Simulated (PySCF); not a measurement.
Trends in electronic spectra. Computed with PySCF, TDDFT CAM-B3LYP/def2-SVPD, vertical, gas phase, core orbitals frozen in the response, def2 core potentials past Kr. Geometries: PBE0-D3(BJ)/def2-SVP; one conformer of each isolated species. Triplets are in the Tamm–Dancoff approximation. Atoms past krypton carry core potentials; spin–orbit coupling is left out.

Task: Rank by computed LUMO energy, lowest first.
A. `[N]([GeH2][CH3])([SiH3])[SiH3]`
B. `[NH+]#[C-]->[W](<-[C-]#[O+])(<-[C-]#[O+])(<-[C-]#[O+])(<-[C-]#[O+])<-[C-]#[O+]`
C. `C=C[SiH2]N`
D. `CN[Si@@H]([SiH3])[GeH3]`
E. `[O]=[Nb+]1234([F])([F])<-[cH]5[cH]->1[cH]->2[cH-]->3[cH]->45`
F. `C#CC(=O)C1=CC=CC=C1`

Result: F (-1.31 eV), E (-0.95 eV), B (-0.66 eV), C (0.59 eV), D (0.71 eV), A (0.87 eV).

```json
{"SMILES": "C#CC(=O)c1ccccc1", "LUMO (eV)": "-1.31", "gap (eV)": "7.63", "first f ≥ 0.01 (nm)": "259", "S1 (eV)": "3.80", "f (S1)": "0.000", "T1 (eV)": "3.30", "S1 mainly": "H-2→L (91%)"}
{"SMILES": "[O]=[Nb+]1234([F])([F])<-[cH]5[cH]->1[cH]->2[cH-]->3[cH]->45", "LUMO (eV)": "-0.95", "gap (eV)": "8.09", "first f ≥ 0.01 (nm)": "273", "S1 (eV)": "4.53", "f (S1)": "0.015", "T1 (eV)": "4.17", "S1 mainly": "H→L (96%)"}
{"SMILES": "[NH+]#[C-]->[W](<-[C-]#[O+])(<-[C-]#[O+])(<-[C-]#[O+])(<-[C-]#[O+])<-[C-]#[O+]", "LUMO (eV)": "-0.66", "gap (eV)": "6.96", "first f ≥ 0.01 (nm)": "310", "S1 (eV)": "3.50", "f (S1)": "0.000", "T1 (eV)": "3.29", "S1 mainly": "H-1/H→L+1/L+2 (99%)"}
{"SMILES": "C=C[SiH2]N", "LUMO (eV)": "0.59", "gap (eV)": "9.37", "first f ≥ 0.01 (nm)": "203", "S1 (eV)": "6.11", "f (S1)": "0.013", "T1 (eV)": "4.22", "S1 mainly": "H→L (85%)"}
{"SMILES": "CN[Si@@H]([SiH3])[GeH3]", "LUMO (eV)": "0.71", "gap (eV)": "8.58", "first f ≥ 0.01 (nm)": "234", "S1 (eV)": "5.30", "f (S1)": "0.012", "T1 (eV)": "4.89", "S1 mainly": "H→L (67%)"}
{"SMILES": "[CH3][GeH2][N]([SiH3])[SiH3]", "LUMO (eV)": "0.87", "gap (eV)": "9.46", "first f ≥ 0.01 (nm)": "184", "S1 (eV)": "6.13", "f (S1)": "0.001", "T1 (eV)": "5.76", "S1 mainly": "H→L (95%)"}
```

H and L stand for HOMO and LUMO. A slash joins orbitals within 0.01 eV of each other, whose weights are summed (≥ marks a lower bound).

- `C#CC(=O)c1ccccc1`: Löwdin shares by element: HOMO carbon 74% or more (atoms not listed hold the other 26%); LUMO carbon 40% or more, oxygen 21% (atoms not listed hold the other 39%).
- `[O]=[Nb+]1234([F])([F])<-[cH]5[cH]->1[cH]->2[cH-]->3[cH]->45`: for S1 the Löwdin share of niobium is at most 14% in HOMO and 64% in LUMO (ligand-to-metal charge transfer by this measure).
- `[NH+]#[C-]->[W](<-[C-]#[O+])(<-[C-]#[O+])(<-[C-]#[O+])(<-[C-]#[O+])<-[C-]#[O+]`: for S1 the Löwdin share of tungsten is 48% in HOMO and at most 10% in LUMO+1.
- `C=C[SiH2]N`: Löwdin shares by element: HOMO nitrogen 56%, hydrogen 15% or more, silicon 14%; LUMO carbon 55%, silicon 15%, nitrogen 6% (atoms not listed hold the other 25%).
- `CN[Si@@H]([SiH3])[GeH3]`: Löwdin shares by element: HOMO nitrogen 41%, silicon 29%, carbon 7% (atoms not listed hold the other 23%); LUMO silicon 35%, germanium 21%, hydrogen 7% or more (atoms not listed hold the other 37%).
- `[CH3][GeH2][N]([SiH3])[SiH3]`: Löwdin shares by element: HOMO nitrogen 50%, silicon 18%, germanium 6% (atoms not listed hold the other 26%); LUMO silicon 35%, germanium 15%, nitrogen 8% (atoms not listed hold the other 42%).

Timing: 6 timed runs behind this (TDDFT CAM-B3LYP/def2-SVPD; inputs of 11 to 16 atoms) needed 52 s to 17 min of wall time each (median 4.5 min), on one thread of various AMD EPYC and Intel Xeon processors (where recorded). Some hosts were shared with other jobs, which can slow a run.
